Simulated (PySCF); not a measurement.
Here is a job for PySCF.
```python
from pyscf import gto, scf, dft

mol = gto.M(
    atom='''
F     0.00000000    0.00000000    0.00000000
''',
    basis='def2-svp',
    spin=1,
    verbose=4,
)

mf = dft.UKS(mol)
mf.xc = 'blyp'
mf.kernel()
```

**Question.** What does this run give for the total energy, <S^2>?

**Answer.** 
The total energy is -99.6284 Eh. The <S^2> is 0.751.

These values belong to the state on which the SCF converged, which isn't shown to be the lowest.
